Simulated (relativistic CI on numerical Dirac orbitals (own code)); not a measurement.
## Line list: Electric-dipole lines, Th61+

Calculated at this level of theory: Dirac-Coulomb-Breit CI, orbitals from a KLI potential per configuration, a model potential for QED, unscaled Slater integrals (own radial code, finite nucleus).

CI space (outside the closed core [Ar]): 3d¹⁰4s, 3d¹⁰4p, 3d¹⁰4d, 3d¹⁰4f, 3d¹⁰5s, 3d¹⁰5p, 3d¹⁰5d, 3d¹⁰5f, 3d¹⁰5g, 3d⁹4p², 3d¹⁰6s, 3d⁹4s², 3d⁸4s4p², 3d¹⁰6p, 3d⁹4p4d, 3d¹⁰6d. Levels of other configurations are missing.

| λ vac (Å) | Lower | Upper | A (s⁻¹) | gf | Branching (%) |
| --- | --- | --- | --- | --- | --- |
| 7.6573 | 3d¹⁰4p ²P°3/2 [3] | 3d¹⁰5d ²D5/2 [12] | 1.95e+13 | 1.03e+00 | 88.8 |
| 8.2079 | 3d¹⁰4d ²D3/2 [4] | 3d¹⁰5f ²F°5/2 [13] | 3.60e+13 | 2.18e+00 | 92.3 |
| 8.4860 | 3d¹⁰4d ²D5/2 [5] | 3d¹⁰5f ²F°7/2 [14] | 3.91e+13 | 3.37e+00 | 99.3 |
| 9.5508 | 3d¹⁰4f ²F°5/2 [6] | 3d¹⁰5g ²G7/2 [15] | 6.80e+13 | 7.44e+00 | 96.3 |
| 9.6420 | 3d¹⁰4p ²P°3/2 [3] | 3d¹⁰5s ²S1/2 [8] | 2.37e+13 | 6.59e-01 | 75.5 |
| 9.6485 | 3d¹⁰4f ²F°7/2 [7] | 3d¹⁰5g ²G9/2 [16] | 6.96e+13 | 9.71e+00 | 99.8 |
| 10.106 | 3d¹⁰4d ²D5/2 [5] | 3d¹⁰5p ²P°3/2 [10] | 7.31e+12 | 4.47e-01 | 54.1 |
| 10.785 | 3d¹⁰4d ²D3/2 [4] | 3d¹⁰5p ²P°1/2 [9] | 1.26e+13 | 4.39e-01 | 44.7 |
| 14.730 | 3d¹⁰5p ²P°3/2 [10] | 3d¹⁰6d ²D5/2 [23] | 4.98e+12 | 9.73e-01 | 23.5 |
| 18.898 | 3d¹⁰5p ²P°3/2 [10] | 3d¹⁰6s ²S1/2 [18] | 8.80e+12 | 9.43e-01 | 31.7 |
| 19.309 | 3d¹⁰5d ²D5/2 [12] | 3d¹⁰6p ²P°3/2 [20] | 3.47e+12 | 7.77e-01 | 25.8 |
| 20.819 | 3d¹⁰5d ²D3/2 [11] | 3d¹⁰6p ²P°1/2 [19] | 5.61e+12 | 7.30e-01 | 21.6 |
| 24.826 | 3d⁹4p² ²D3/2 [25] | 3d⁹4p4d ²D°3/2 [71] | 4.60e+12 | 1.70e+00 | n/a |
| 24.849 | 3d⁹4p² ²D5/2 [24] | 3d⁹4p4d ²D°5/2 [48] | 4.80e+12 | 2.67e+00 | n/a |
| 25.029 | 3d⁹4p² ²D5/2 [24] | 3d⁹4p4d ²F°7/2 [47] | 4.65e+12 | 3.49e+00 | n/a |
| 25.058 | 3d⁹4p² ²D3/2 [25] | 3d⁹4p4d ²F°5/2 [70] | 4.70e+12 | 2.66e+00 | n/a |
| 25.078 | 3d⁹4p² ²F5/2 [39] | 3d⁹4p4d ²F°7/2 [129] | 3.07e+12 | 2.32e+00 | n/a |
| 25.098 | 3d⁹4p² ⁴D7/2 [26] | 3d⁹4p4d ²G°9/2 [88] | 1.44e+12 | 1.36e+00 | n/a |
| 25.100 | 3d⁹4p² ²D5/2 [24] | 3d⁹4p4d ²P°3/2 [46] | 4.60e+12 | 1.74e+00 | n/a |
| 25.179 | 3d⁹4p² ²F7/2 [33] | 3d⁹4p4d ²G°9/2 [98] | 3.17e+12 | 3.01e+00 | n/a |
| 25.204 | 3d¹⁰4p ²P°1/2 [2] | 3d¹⁰4d ²D3/2 [4] | 3.54e+12 | 1.35e+00 | 98.5 |
| 25.232 | 3d⁹4p² ²G7/2 [37] | 3d⁹4p4d ²H°9/2 [127] | 3.96e+12 | 3.78e+00 | n/a |
| 25.265 | 3d⁹4p² ⁴D7/2 [26] | 3d⁹4p4d ⁴P°5/2 [86] | 2.65e+12 | 1.52e+00 | n/a |
| 25.267 | 3d⁹4p² ²G9/2 [29] | 3d⁹4p4d ²H°11/2 [91] | 3.95e+12 | 4.54e+00 | n/a |
| 25.434 | 3d⁹4p² ²G9/2 [29] | 3d⁹4p4d ²G°9/2 [88] | 1.48e+12 | 1.44e+00 | n/a |
| 29.011 | 3d¹⁰4s ²S1/2 [1] | 3d¹⁰4p ²P°3/2 [3] | 2.48e+12 | 1.25e+00 | 100.0 |
| 45.147 | 3d¹⁰4d ²D3/2 [4] | 3d¹⁰4f ²F°5/2 [6] | 5.58e+11 | 1.02e+00 | 96.5 |
| 45.155 | 3d⁹4p² ²F7/2 [60] | 3d⁹4p4d ²G°9/2 [114] | 9.78e+11 | 2.99e+00 | n/a |
| 45.639 | 3d⁹4p² ²F7/2 [83] | 3d⁹4p4d ²G°9/2 [142] | 1.26e+12 | 3.94e+00 | n/a |
| 45.698 | 3d⁹4p² ⁴F9/2 [59] | 3d⁹4p4d ⁴G°11/2 [112] | 1.26e+12 | 4.73e+00 | n/a |
| 46.910 | 3d¹⁰4p ²P°3/2 [3] | 3d¹⁰4d ²D5/2 [5] | 7.11e+11 | 1.41e+00 | 99.8 |
| 47.045 | 3d⁹4p² ⁴D7/2 [26] | 3d⁹4p4d ⁴F°9/2 [50] | 6.47e+11 | 2.15e+00 | n/a |
| 47.298 | 3d⁹4p² ²F7/2 [33] | 3d⁹4p4d ²G°9/2 [58] | 4.50e+11 | 1.51e+00 | n/a |
| 47.561 | 3d⁹4p² ²G7/2 [37] | 3d⁹4p4d ²H°9/2 [75] | 5.85e+11 | 1.98e+00 | n/a |
| 47.611 | 3d⁹4p² ²G9/2 [29] | 3d⁹4p4d ²H°11/2 [52] | 5.83e+11 | 2.38e+00 | n/a |
| 52.662 | 3d¹⁰5p ²P°1/2 [9] | 3d¹⁰5d ²D3/2 [11] | 1.11e+12 | 1.84e+00 | 6.4 |
| 53.267 | 3d¹⁰4d ²D5/2 [5] | 3d¹⁰4f ²F°7/2 [7] | 3.67e+11 | 1.25e+00 | 99.9 |
| 60.393 | 3d¹⁰5s ²S1/2 [8] | 3d¹⁰5p ²P°3/2 [10] | 7.42e+11 | 1.62e+00 | 5.5 |
| 94.797 | 3d¹⁰6p ²P°1/2 [19] | 3d¹⁰6d ²D3/2 [22] | 4.26e+11 | 2.29e+00 | 2.5 |
| 96.865 | 3d¹⁰5p ²P°3/2 [10] | 3d¹⁰5d ²D5/2 [12] | 2.30e+11 | 1.94e+00 | 1.1 |
| 98.812 | 3d¹⁰5d ²D3/2 [11] | 3d¹⁰5f ²F°5/2 [13] | 1.89e+11 | 1.66e+00 | 0.5 |
| 108.73 | 3d¹⁰6s ²S1/2 [18] | 3d¹⁰6p ²P°3/2 [20] | 2.80e+11 | 1.99e+00 | 2.1 |
| 116.76 | 3d¹⁰5d ²D5/2 [12] | 3d¹⁰5f ²F°7/2 [14] | 1.24e+11 | 2.02e+00 | 0.3 |
| 173.18 | 3d¹⁰6p ²P°3/2 [20] | 3d¹⁰6d ²D5/2 [23] | 9.07e+10 | 2.45e+00 | 0.4 |
| 218.55 | 3d¹⁰5f ²F°7/2 [14] | 3d¹⁰5g ²G9/2 [16] | 1.18e+10 | 8.46e-01 | 0.0 |

Terms are leading LS components. Brackets give the number of a level in order of energy, since labels repeat. The list gives strong lines, with weight on those to low levels, without lines whose two gauges differ by over a factor of 2.5, among the lowest 147 of 358 levels, so that lines to higher ones, which can be the strongest, are missing. Levels whose partners in the same complex of configurations lie outside the list can be far off, and so can their lines. Rates are taken at the computed energies, electric ones in the length gauge.

At this charge energies of transitions that change n are usually good to better than 1 %, and those within a shell (Δn = 0) to a few per cent.

LS names give the leading component of a level, which can be under half, so a name can repeat, a term be missing and a line seem to break the LS rules.

Timing: the run behind this took 0.59 s of wall time on one thread (processor not recorded).
